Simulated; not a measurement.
Program: an electronic-structure code. Geometries: PBE0-D4/def2-TZVP. ΔE: electronic, gas phase. CCSD(T)/CBS adds triple-zeta CCSD(T) − MP2 to the extrapolated MP2 energy (def2 sets, frozen cores). DFT in def2-TZVPP. Scalar relativity is left out up to krypton. Each species was taken in one conformer, which may not be the lowest.

Reaction (redistribution): `O[CH2][AlH][Cl]` + `[SiH3]O[CH2][ZnH]` → `[SiH3]O[CH2][AlH][Cl]` + `O[CH2][ZnH]`

`O[CH2][AlH][Cl]`:

Z-matrix (Å, degrees):
```
C
Al 1 1.962
O 1 1.420 2 115.5
H 1 1.099 2 108.8 3 -121.8
H 1 1.103 2 109.1 3 124.7
Cl 2 2.109 1 112.9 3 -8.8
H 2 1.577 1 128.1 3 172.5
H 3 0.961 1 109.4 2 16.3
```

`[SiH3]O[CH2][ZnH]`:

Cartesian coordinates in Å:
```
Si 0.542 -1.640 -0.434
O 0.476 0.002 -0.399
C -0.504 0.655 0.422
Zn -0.269 2.593 0.182
H 1.641 -2.008 -1.357
H -0.748 -2.212 -0.914
H 0.807 -2.189 0.927
H -0.374 0.361 1.472
H -1.514 0.334 0.132
H -0.056 4.105 -0.031
```

`[SiH3]O[CH2][AlH][Cl]`:

```xyz
11

Si   -1.395    0.701    0.321
O    -0.580    0.752   -1.085
C     0.816    0.372   -0.966
Al    0.901   -1.223    0.233
Cl    2.186   -1.157    1.907
H    -1.121    1.827    1.247
H    -0.840   -0.536    1.043
H    -2.842    0.511    0.092
H     1.166    0.147   -1.977
H     1.400    1.229   -0.612
H     0.311   -2.622   -0.203
```

`O[CH2][ZnH]`:

Cartesian coordinates in Å:
```
O 1.428 -0.363 0.318
C 0.080 0.024 0.616
Zn -1.112 -0.082 -0.954
H 1.819 0.310 -0.241
H 0.055 1.002 1.116
H -0.271 -0.695 1.362
H -1.999 -0.196 -2.218
```

| level | ΔE (kJ/mol) |
| --- | --- |
| PBE-D4 | -5.9 |
| ωB97X-V | 0.0 |
| HF/def2-TZVPP | 14.2 |
| HF/def2-QZVPP | 14.4 |

Q: What does CCSD(T)/CBS give? (Estimate.)

A: The calculation gave: -0.7 kJ/mol. The listed levels differ from it by -5.2, 0.7, 14.9, 15.1 kJ/mol.

Largest T1 diagnostic among the species: 0.014.

In def2-TZVPP, CCSD(T) changes the Hartree–Fock value by −14.6 kJ/mol (the triples alone add −2.4 kJ/mol) and MP2 changes it by −14.1 kJ/mol. The D4 term adds −3.7 kJ/mol with B3LYP and −2.1 kJ/mol with PBE0; it sums over pairs of atoms, weighted by their polarisabilities, and B3LYP, whose exchange is more repulsive, gets the larger term.

B3LYP here is the variant with VWN-RPA as its local correlation; programs differ in this.

CCSD(T)/CBS has its own doubt, a few kJ/mol, so smaller differences from it don't rank the levels.

Wall times of runs on species here (7 to 11 atoms): PBE-D4/def2-TZVPP single point (4 runs), 2.2 to 2.6 s each; PBE0-D4/def2-TZVPP single point (4 runs), 2.7 to 3.3 s each; wB97X-V/def2-TZVPP single point (4 runs), 7 to 8.5 s each; PBE0-D4/def2-TZVP relaxation (4 runs), 22 to 46 s each; CCSD(T)/def2-TZVPP single point (2 runs), 38 s to 2.3 min each; PBE0-D4/def2-TZVP vibrational analysis (3 runs), 85 s to 2.2 min each. They ran on 2 to 4 threads of various Arm Neoverse and Intel Xeon processors (where recorded). Some hosts were shared with other jobs. The program was a development build.
